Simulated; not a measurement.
A set of 12 reactions (group exchange), with CCSD(T)/CBS values in kJ/mol:

```tsv
reaction	ΔE
`[CH3][SnH]([SiH3])[Cl]` + `[CH]1=[CH][GeH2]1` → `[SiH3][C]1=[CH][GeH2]1` + `[CH3][SnH2][Cl]`	7.8
`[NH2][GaH][AlH2]` + `BO[SiH3]` → `[AlH2][BH]O[SiH3]` + `[NH2][GaH2]`	63.4
`[OH][Al]([F])[SiH3]` + `CCF` → `[OH][Al]([F])[CH2]CF` + SiH₄	10.4
`[SiH3][NH][SnH2][SiH3]` + `CC(O)=S` → `CC([SiH3])=S` + `[OH][SnH2][NH][SiH3]`	3.4
`[SiH3]C[O][SbH2]` + `B[SiH2]F` → `F[SiH2]BC[SiH3]` + `[OH][SbH2]`	-140.9
`C=CCOC=C` + `CC[SiH3]` → `C=CCC[SiH3]` + `C=CCO`	-16.9
`O=C[Te][SiH3]` + `BOC=C` → `BOC(=C)[SiH3]` + `O=C[TeH]`	69.7
`O[SiH](O)[SiH](F)F` + `CF` → `FC[SiH](F)F` + `O[SiH2]O`	-10.9
`F/C(Cl)=C\[SiH3]` + `[F][GeH2][SiH3]` → `[F][GeH2][SiH2][SiH3]` + `C=C(F)Cl`	-2.9
`NC[SiH2]Cl` + `B1C=N1` → `NCB1C=N1` + `[SiH3]Cl`	0.0
`BNC(=O)S` + `C=C[SiH3]` → `C=C[SiH2]C(=O)S` + `BN`	-4.8
`ClC[SiH2][TeH]` + `C#C[SeH]` → `[SeH][SiH2][TeH]` + `C#CCCl`	-78.7
```

Calculated with an electronic-structure code (gas phase, PBE0-D4/def2-TZVP geometries, no zero-point term in ΔE). CCSD(T)/CBS adds triple-zeta CCSD(T) − MP2 to the extrapolated MP2 energy (def2 sets, frozen cores). This one scheme is used for every species. Functionals use def2-TZVPP. B3LYP here is the variant with VWN-RPA as its local correlation; programs differ in this. def2 core potentials past Kr. For Ga, Ge, Sb, Se, Sn, Te outer-core shells are correlated without core-valence functions, which leaves a few kJ/mol of doubt a bond. Scalar relativity is left out up to krypton. Each species was taken in one conformer, which may not be the lowest.

Q: Give the mean, mean absolute and largest difference (level minus CCSD(T)/CBS, kJ/mol) for: PBE-D4, r2SCAN-D4, ωB97X-V, ωB97M-V, PBE, r2SCAN, PBE0, B3LYP, MP2/def2-TZVPP, CCSD/def2-TZVPP, CCSD(T)/def2-TZVPP, HF/def2-QZVPP, SCS-MP2/def2-QZVPP, CCSD/CBS(def2). (Estimate.)

A: The calculation gave: 
```json
{"level": "PBE-D4", "mean": "3.8", "mean absolute": "7.5", "largest": "29.0"}
{"level": "r2SCAN-D4", "mean": "2.5", "mean absolute": "4.6", "largest": "22.8"}
{"level": "ωB97X-V", "mean": "2.6", "mean absolute": "4.8", "largest": "16.4"}
{"level": "ωB97M-V", "mean": "0.4", "mean absolute": "4.6", "largest": "13.9"}
{"level": "PBE", "mean": "4.0", "mean absolute": "7.8", "largest": "28.4"}
{"level": "r2SCAN", "mean": "2.6", "mean absolute": "4.7", "largest": "22.5"}
{"level": "PBE0", "mean": "3.9", "mean absolute": "7.7", "largest": "29.1"}
{"level": "B3LYP", "mean": "2.9", "mean absolute": "4.1", "largest": "13.7"}
{"level": "MP2/def2-TZVPP", "mean": "-0.9", "mean absolute": "3.6", "largest": "-7.5"}
{"level": "CCSD/def2-TZVPP", "mean": "0.3", "mean absolute": "3.1", "largest": "6.6"}
{"level": "CCSD(T)/def2-TZVPP", "mean": "0.1", "mean absolute": "2.9", "largest": "5.7"}
{"level": "HF/def2-QZVPP", "mean": "3.4", "mean absolute": "7.4", "largest": "23.7"}
{"level": "SCS-MP2/def2-QZVPP", "mean": "-0.7", "mean absolute": "3.6", "largest": "-8.8"}
{"level": "CCSD/CBS(def2)", "mean": "0.2", "mean absolute": "0.8", "largest": "3.1"}
```

The largest T1 diagnostic in the set is 0.017, for `CC(O)=S` (customary mark 0.02).

CCSD(T)/CBS is a level of theory with its own doubt, and the functionals carry their triple-zeta basis error, so these figures describe this set and don't rank the functionals.

Wall-clock times of runs on species here (5 to 15 atoms): PBE-D4/def2-TZVPP single point (48 runs), 0.4 to 6.5 s each on 2 to 4 threads; r2SCAN-D4/def2-TZVPP single point (48 runs), 0.7 to 9 s each on 2 to 4 threads; wB97X-V/def2-TZVPP single point (48 runs), 1 to 16 s each on 2 to 4 threads; MP2/def2-QZVPP single point (42 runs), 4.2 to 55 s each on 2 to 4 threads, plus one NVIDIA H100 GPU for one of the runs; CCSD(T)/def2-QZVPP single point (6 runs), 12 s to 6 min each on 2 to 4 threads; PBE0-D4/def2-TZVP vibrational analysis (36 runs), 7.5 s to 6.2 min each on 2 to 4 threads. They ran on various AMD EPYC, Arm Neoverse and Intel Xeon processors (where recorded). Some hosts and some GPUs were shared, so the times are rough. The program was a development build.
